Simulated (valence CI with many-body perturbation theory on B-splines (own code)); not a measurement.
**Fm84+: electric-dipole lines**

Method: configuration interaction combined with many-body perturbation theory (CI+MBPT): six valence electrons over a frozen Dirac-Fock core [Ne], radial functions for each j: 9 s, 9 p, 8 d, 6 f, 3 g, 1 h, with the one-electron correlation potential Σ1 (screened to all orders), the two-electron term Σ2, the three-electron term Σ3, Breit, model QED; selected single and double excitations, second order for the rest, scaled by the run's own slope (own B-spline code, finite nucleus).

The last digits are not significant, and no measured levels were compared; by estimate large intervals hold to a few tenths of a per cent, small ones and those within an open d or f shell to about a per cent. Among the levels kept, up to 1400 cm⁻¹ of a level comes from second order outside the variational space, and about a tenth of that is noise between levels of different J, which matters for small intervals.

Lines 151 to 200 of 203 in falling wavelength, among levels below 2311.2 eV, chosen from the strongest by gf and those to the six lowest levels. Wavelengths and rates use the calculated energies. Electric multipoles are in the length gauge with retardation, E1 and E2 with the static RPA response of the core. Weak lines are less certain than strong ones. Lines between different terms over intervals too small for the method are left out, as are lines whose strength nearly cancels. The highest levels of a list are the least certain.

Levels are named by their leading jj configuration (3d3/2^4 stands for four electrons in 3d with j = 3/2), which in mixed levels can hold well under half, so a name can repeat and another be missing. Letters in brackets count levels of one name in rising energy.

```csv
λ vac (Å),Upper,Lower,A (s⁻¹),S (a.u.) with core polarisation,S without
6.668,(3s 3p1/2^2 3p3/2^2 3d3/2) J=2 [a],(3s^2 3p1/2^2 3p3/2 3d3/2) J=2,1.47e+12,1.08e-03,1.09e-03
6.664,(3s 3p1/2^2 3p3/2^2 3d3/2) J=3 [a],(3s^2 3p1/2^2 3p3/2 3d3/2) J=3,3.95e+11,4.04e-04,4.08e-04
6.649,(3s 3p1/2^2 3p3/2^2 3d3/2) J=1 [a],(3s^2 3p1/2^2 3p3/2 3d3/2) J=2,1.08e+11,4.72e-05,4.76e-05
6.643,(3s 3p1/2^2 3p3/2^2 3d3/2) J=4,(3s^2 3p1/2^2 3p3/2 3d3/2) J=3,7.15e+12,9.31e-03,9.40e-03
6.635,(3s^2 3p1/2 3p3/2^2 3d3/2) J=1 [a],(3s^2 3p1/2^2 3p3/2^2) J=0,1.64e+12,7.08e-04,7.15e-04
6.617,(3s 3p1/2^2 3p3/2^2 3d3/2) J=3 [a],(3s^2 3p1/2^2 3p3/2 3d3/2) J=2,6.45e+12,6.45e-03,6.52e-03
6.592,(3s 3p1/2^2 3p3/2^3) J=2,(3s^2 3p1/2^2 3p3/2^2) J=2,1.13e+13,7.98e-03,8.06e-03
6.578,(3s 3p1/2^2 3p3/2^2 3d3/2) J=1 [b],(3s^2 3p1/2^2 3p3/2 3d3/2) J=0,1.82e+11,7.68e-05,7.79e-05
6.576,(3s 3p1/2^2 3p3/2^2 3d3/2) J=1 [b],(3s^2 3p1/2^2 3p3/2 3d3/2) J=1,4.15e+11,1.75e-04,1.76e-04
6.557,(3s^2 3p1/2 3p3/2 3d3/2^2) J=2,(3s^2 3p1/2^2 3p3/2 3d3/2) J=1,1.15e+12,8.00e-04,8.07e-04
6.555,(3s^2 3p1/2 3p3/2 3d3/2^2) J=2,(3s^2 3p1/2^2 3p3/2 3d3/2) J=3,2.15e+11,1.50e-04,1.51e-04
6.551,(3s^2 3p1/2 3p3/2^2 3d3/2) J=1 [b],(3s^2 3p1/2^2 3p3/2^2) J=0,3.42e+12,1.42e-03,1.44e-03
6.532,(3s^2 3p1/2 3p3/2^2 3d3/2) J=1 [a],(3s^2 3p1/2^2 3p3/2^2) J=2,3.19e+12,1.32e-03,1.33e-03
6.529,(3s 3p1/2^2 3p3/2^2 3d3/2) J=1 [b],(3s^2 3p1/2^2 3p3/2 3d3/2) J=2,9.66e+12,3.98e-03,4.02e-03
6.521,(3s^2 3p1/2 3p3/2 3d3/2^2) J=1,(3s^2 3p1/2^2 3p3/2 3d3/2) J=0,1.36e+12,5.60e-04,5.66e-04
6.520,(3s^2 3p1/2 3p3/2 3d3/2^2) J=1,(3s^2 3p1/2^2 3p3/2 3d3/2) J=1,6.35e+11,2.60e-04,2.63e-04
6.518,(3s 3p1/2^2 3p3/2^2 3d3/2) J=0,(3s^2 3p1/2^2 3p3/2 3d3/2) J=1,1.14e+13,1.56e-03,1.58e-03
6.511,(3s 3p1/2^2 3p3/2^2 3d3/2) J=3 [b],(3s^2 3p1/2^2 3p3/2 3d3/2) J=3,8.12e+12,7.75e-03,7.82e-03
6.510,(3s^2 3p1/2 3p3/2 3d3/2^2) J=2,(3s^2 3p1/2^2 3p3/2 3d3/2) J=2,2.61e+12,1.78e-03,1.80e-03
6.488,(3s^2 3p1/2 3p3/2^2 3d3/2) J=2 [a],(3s^2 3p1/2^2 3p3/2^2) J=2,3.26e+10,2.20e-05,2.21e-05
6.478,(3s 3p1/2^2 3p3/2^2 3d3/2) J=2 [b],(3s^2 3p1/2^2 3p3/2 3d3/2) J=1,5.70e+11,3.82e-04,3.87e-04
6.476,(3s 3p1/2^2 3p3/2^2 3d3/2) J=2 [b],(3s^2 3p1/2^2 3p3/2 3d3/2) J=3,1.17e+13,7.85e-03,7.93e-03
6.473,(3s^2 3p1/2 3p3/2 3d3/2^2) J=1,(3s^2 3p1/2^2 3p3/2 3d3/2) J=2,2.56e+12,1.03e-03,1.04e-03
6.467,(3s 3p1/2^2 3p3/2^2 3d3/2) J=3 [b],(3s^2 3p1/2^2 3p3/2 3d3/2) J=2,4.25e+12,3.97e-03,4.01e-03
6.453,(3s^2 3p1/2 3p3/2^2 3d3/2) J=3 [a],(3s^2 3p1/2^2 3p3/2^2) J=2,6.72e+11,6.24e-04,6.31e-04
6.450,(3s^2 3p1/2 3p3/2^2 3d3/2) J=1 [b],(3s^2 3p1/2^2 3p3/2^2) J=2,4.72e+12,1.88e-03,1.90e-03
6.432,(3s 3p1/2^2 3p3/2^2 3d3/2) J=2 [b],(3s^2 3p1/2^2 3p3/2 3d3/2) J=2,1.71e+11,1.12e-04,1.13e-04
6.431,(3s^2 3p1/2 3p3/2 3d3/2^2) J=3,(3s^2 3p1/2^2 3p3/2 3d3/2) J=3,5.28e+12,4.85e-03,4.90e-03
6.427,(3s^2 3p1/2 3p3/2 3d3/2^2) J=4,(3s^2 3p1/2^2 3p3/2 3d3/2) J=3,1.49e+13,1.76e-02,1.78e-02
6.394,(3s 3p1/2^2 3p3/2^2 3d3/2) J=1 [c],(3s^2 3p1/2^2 3p3/2 3d3/2) J=0,2.60e+13,1.01e-02,1.02e-02
6.392,(3s 3p1/2^2 3p3/2^2 3d3/2) J=1 [c],(3s^2 3p1/2^2 3p3/2 3d3/2) J=1,2.13e+13,8.26e-03,8.35e-03
6.388,(3s^2 3p1/2 3p3/2 3d3/2^2) J=3,(3s^2 3p1/2^2 3p3/2 3d3/2) J=2,3.21e+13,2.89e-02,2.92e-02
6.373,(3s 3p1/2^2 3p3/2^2 3d3/2) J=2 [c],(3s^2 3p1/2^2 3p3/2 3d3/2) J=1,3.30e+13,2.11e-02,2.13e-02
6.371,(3s 3p1/2^2 3p3/2^2 3d3/2) J=2 [c],(3s^2 3p1/2^2 3p3/2 3d3/2) J=3,5.38e+11,3.43e-04,3.47e-04
6.349,(3s^2 3p1/2 3p3/2^2 3d3/2) J=2 [b],(3s^2 3p1/2^2 3p3/2^2) J=2,2.51e+12,1.58e-03,1.60e-03
6.348,(3s 3p1/2^2 3p3/2^2 3d3/2) J=1 [c],(3s^2 3p1/2^2 3p3/2 3d3/2) J=2,1.17e+12,4.44e-04,4.49e-04
6.329,(3s 3p1/2^2 3p3/2^2 3d3/2) J=2 [c],(3s^2 3p1/2^2 3p3/2 3d3/2) J=2,3.21e+13,2.01e-02,2.03e-02
6.289,(3s^2 3p1/2 3p3/2^2 3d3/2) J=1 [c],(3s^2 3p1/2^2 3p3/2^2) J=0,6.52e+12,2.40e-03,2.43e-03
6.279,(3s^2 3p1/2 3p3/2^2 3d3/2) J=3 [b],(3s^2 3p1/2^2 3p3/2^2) J=2,4.14e+13,3.54e-02,3.58e-02
6.229,(3s^2 3p1/2 3p3/2^2 3d3/2) J=2 [c],(3s^2 3p1/2^2 3p3/2^2) J=2,6.82e+13,4.07e-02,4.11e-02
6.222,(3s^2 3p1/2 3p3/2^2 3d3/2) J=1 [d],(3s^2 3p1/2^2 3p3/2^2) J=0,5.77e+13,2.06e-02,2.08e-02
6.197,(3s^2 3p1/2 3p3/2^2 3d3/2) J=1 [c],(3s^2 3p1/2^2 3p3/2^2) J=2,5.00e+13,1.76e-02,1.78e-02
6.132,(3s^2 3p1/2 3p3/2^2 3d3/2) J=1 [d],(3s^2 3p1/2^2 3p3/2^2) J=2,5.20e+13,1.77e-02,1.79e-02
5.565,(3s^2 3p1/2 3p3/2^2 3d5/2) J=1 [a],(3s^2 3p1/2^2 3p3/2^2) J=0,5.23e+10,1.33e-05,1.35e-05
5.555,(3s^2 3p1/2 3p3/2^2 3d5/2) J=3 [a],(3s^2 3p1/2^2 3p3/2^2) J=2,8.79e+09,5.20e-06,5.27e-06
5.492,(3s^2 3p1/2 3p3/2^2 3d5/2) J=1 [a],(3s^2 3p1/2^2 3p3/2^2) J=2,8.75e+09,2.15e-06,2.17e-06
5.465,(3s^2 3p1/2 3p3/2^2 3d5/2) J=1 [b],(3s^2 3p1/2^2 3p3/2^2) J=0,3.76e+10,9.08e-06,9.17e-06
5.433,(3s^2 3p1/2 3p3/2^2 3d5/2) J=2 [a],(3s^2 3p1/2^2 3p3/2^2) J=2,3.45e+08,1.36e-07,1.39e-07
5.412,(3s^2 3p1/2 3p3/2^2 3d5/2) J=3 [b],(3s^2 3p1/2^2 3p3/2^2) J=2,5.31e+07,2.91e-08,2.90e-08
5.400,(3s^2 3p1/2 3p3/2^2 3d5/2) J=2 [b],(3s^2 3p1/2^2 3p3/2^2) J=2,4.73e+09,1.84e-06,1.86e-06
```

The calculation behind this needed 12 min (wall time) on one thread of Intel Xeon at 2.3 GHz. The host was shared with other jobs.
